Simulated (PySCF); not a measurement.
Intended: F₇Re (SMILES [F][Re]([F])([F])([F])([F])([F])[F]), singlet, geometry from GFN2-xTB (such geometries of metal compounds can be far from the true shape) (core potentials on Re), DF-MN15/def2-SV(P) run with PySCF.

Input for PySCF:
```python
from pyscf import gto, scf, dft

mol = gto.M(
    atom='''
Re    0.000000    0.000000    0.000000
F     0.265481    1.806122   -0.292297
F     0.043808   -0.289320   -1.747939
F    -0.043808    0.289320    1.747939
F    -1.657493    0.800273   -0.174002
F     0.860310   -1.610841    0.288189
F    -1.289868   -1.311526    0.184757
F     1.821569    0.315972   -0.006647
''',
    basis='def2-sv(p)',
    ecp={'Re': 'def2-sv(p)'},
    charge=0,
    spin=0,
    verbose=4,
)

mf = dft.RKS(mol)
mf.xc = 'mn15'
mf.max_cycles = 200
mf.conv_tol = 1e-2
mf = mf.density_fit(auxbasis='def2-universal-jkfit')
mf.kernel()
```

The log (banner, timings and long lists left out):

```
PySCF version 2.14.0

[INPUT] verbose = 4
[INPUT] num. atoms = 8
[INPUT] num. electrons = 78
[INPUT] charge = 0
[INPUT] spin (= nelec alpha-beta = 2S) = 0
[INPUT] symmetry False subgroup None
[INPUT] Mole.unit = angstrom
[INPUT] Symbol           X                Y                Z      unit          X                Y                Z       unit  Magmom
[INPUT]  1 Re     0.000000000000   0.000000000000   0.000000000000 AA    0.000000000000   0.000000000000   0.000000000000 Bohr   0.0
[INPUT]  2 F      0.265481000000   1.806122000000  -0.292297000000 AA    0.501686381276   3.413075927552  -0.552361277032 Bohr   0.0
[INPUT]  3 F      0.043808000000  -0.289320000000  -1.747939000000 AA    0.082785122065  -0.546735562359  -3.303125992446 Bohr   0.0
[INPUT]  4 F     -0.043808000000   0.289320000000   1.747939000000 AA   -0.082785122065   0.546735562359   3.303125992446 Bohr   0.0
[INPUT]  5 F     -1.657493000000   0.800273000000  -0.174002000000 AA   -3.132207823384   1.512296794884  -0.328816125127 Bohr   0.0
[INPUT]  6 F      0.860310000000  -1.610841000000   0.288189000000 AA    1.625750282225  -3.044048320221   0.544598282112 Bohr   0.0
[INPUT]  7 F     -1.289868000000  -1.311526000000   0.184757000000 AA   -2.437497256840  -2.478424945246   0.349140129596 Bohr   0.0
[INPUT]  8 F      1.821569000000   0.315972000000  -0.006647000000 AA    3.442266526998   0.597100543031  -0.012561009550 Bohr   0.0

nuclear repulsion = 612.838853175648
number of shells = 53
number of NR pGTOs = 218
number of NR cGTOs = 123
basis = def2-sv(p)
ecp = {'Re': 'def2-sv(p)'}

******** <class 'pyscf.df.df_jk.DFRKS'> ********
method = DFRKS
initial guess = minao
damping factor = 0
level_shift factor = 0
DIIS = <class 'pyscf.scf.diis.CDIIS'>
diis_start_cycle = 1
diis_space = 8
diis_damp = 0
SCF conv_tol = 0.01
SCF conv_tol_grad = None
SCF max_cycles = 50
direct_scf = False
XC library pyscf.dft.libxc version 7.1.2
    S. Lehtola, C. Steigemann, M. J. T. Oliveira, and M. A. L. Marques,  SoftwareX 7, 1–5 (2018)
XC functionals = mn15
    H. S. Yu, X. He, S. L. Li, and D. G. Truhlar,  Chem. Sci. 7, 5032–5051 (2016)
    H. S. Yu, X. He, S. L. Li, and D. G. Truhlar,  Chem. Sci. 7, 5032–5051 (2016)
radial grids:
    Treutler-Ahlrichs [JCP 102, 346 (1995); DOI:10.1063/1.469408] (M4) radial grids

becke partition: Becke, JCP 88, 2547 (1988); DOI:10.1063/1.454033
pruning grids: <function nwchem_prune>
grids dens level: 3
symmetrized grids: False
atomic radii adjust function: <function treutler_atomic_radii_adjust>
small_rho_cutoff = 0
<class 'pyscf.df.df_jk.DFRKS'> does not have attributes  max_cycles
Set gradient conv threshold to 0.1
Initial guess from minao.
tot grids = 124144
******** <class 'pyscf.df.df.DF'> ********
auxbasis = def2-universal-jkfit
init E= -763.704273581586
  HOMO = -0.70940548512214  LUMO = -0.387229494495771  gap/eV = 8.76686
cycle= 1 E= -775.034888601037  delta_E= -11.3  |g|= 2.13  |ddm|= 7.98

WARN: HOMO -0.389758668870244 == LUMO -0.389712729931345

cycle= 2 E= -768.239612299016  delta_E=  6.8  |g|= 5.63  |ddm|= 6.42
  HOMO = -0.445507796759338  LUMO = -0.216943645960554  gap/eV = 6.21955
cycle= 3 E= -775.728277304806  delta_E= -7.49  |g|= 1.04  |ddm|= 5.62
  HOMO = -0.423289287619685  LUMO = -0.252125143059523  gap/eV = 4.65761
cycle= 4 E= -775.902957233597  delta_E= -0.175  |g|= 0.459  |ddm|= 0.934
  HOMO = -0.467363229339792  LUMO = -0.268593059146397  gap/eV = 5.40881
cycle= 5 E= -775.937514344061  delta_E= -0.0346  |g|= 0.116  |ddm|= 0.362
  HOMO = -0.456867655987153  LUMO = -0.242550995665537  gap/eV = 5.83185
cycle= 6 E= -775.939790582095  delta_E= -0.00228  |g|= 0.0495  |ddm|= 0.118
  HOMO = -0.465129404631046  LUMO = -0.239695410918105  gap/eV = 6.13437
Extra cycle  E= -775.938760428243  delta_E= 0.00103  |g|= 0.0926  |ddm|= 0.0924
converged SCF energy = -775.938760428243
```

### Question
Diagnose this run.

### Answer
mf.max_cycles is no attribute (max_cycle is), and conv_tol is loose. The run ends without an error, but with the wrong result: -775.93876 Eh against -775.94022 Eh for the correct input (0.92 kcal/mol). Mend: drop both lines.
```diff
 mf.xc = 'mn15'
-mf.max_cycles = 200
-mf.conv_tol = 1e-2
 mf = mf.density_fit(auxbasis='def2-universal-jkfit')
```
